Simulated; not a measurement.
**Reading a saddle point**

A first-order saddle point of CH6BNS, closed shell, PBE0-D4/def2-TZVP, with one imaginary mode of 749i cm⁻¹:

```tsv
atom	x (Å)	y (Å)	z (Å)
B1	0.0099	0.2384	-0.2366
S2	-1.8576	-0.7116	0.4678
N3	-0.4390	0.5177	-1.4538
H4	-1.7720	-0.2322	-0.8887
C5	1.1412	0.2821	0.8268
H6	-1.4946	-1.9660	0.1513
H7	0.1240	0.9869	-2.1510
H8	2.0251	0.7784	0.4165
H9	1.4346	-0.7213	1.1469
H10	0.8284	0.8276	1.7210
```

Basis: def2-TZVPP and def2-QZVPP; cores frozen in the correlated methods. Extrapolation: Hartree–Fock as exp(−7.88 √X), correlation as X^−2.97.

Question: Which contacts change along the imaginary mode, and what lies on either side? (A judgement: the text doesn't fix the answer.)

Answer: The calculation gives: The step is CH₆BNS ([CH3][B]([NH2])[SH]) → CH₄BN ([CH3][B][NH]) + H₂S, with the molecules in contact on both sides. Shortening one way: S2–H4; lengthening the same way: B1–S2, N3–H4.
```
 pair  one side (Å)  saddle (Å)  other side (Å)
S2–H4          2.90        1.44            1.35
B1–S2          1.83        2.21            3.71
N3–H4          1.01        1.63            2.44
```

Question: Which side is lower, and how far does the saddle lie above each? (Judge from chemistry; the value comes from the calculation.)

Answer: By the calculation: The side with B1–S2, N3–H4 short is lower by 185.7 kJ/mol; the saddle lies 273.5 kJ/mol above it and 87.9 kJ/mol above the other (CCSD(T) at an estimated basis limit (MP2 extrapolated from triple and quadruple zeta, plus CCSD(T) − MP2 in triple zeta); electronic energies).

No T1 diagnostic of these runs exceeds 0.014.

Labels in which every atom is bracketed show which atoms are joined, not bond orders.

For scale, one of the runs: CCSD(T)/def2-TZVPP, 219 basis functions, launched by `dft run in.yaml --threads 4 --pin off --events-out ev --progress --plain --max-ram 9574MiB`. The run took 36 s on 4 CPU threads of an Intel Xeon Platinum 8488C (shared host), with 3.4 GiB of host memory at its peak.
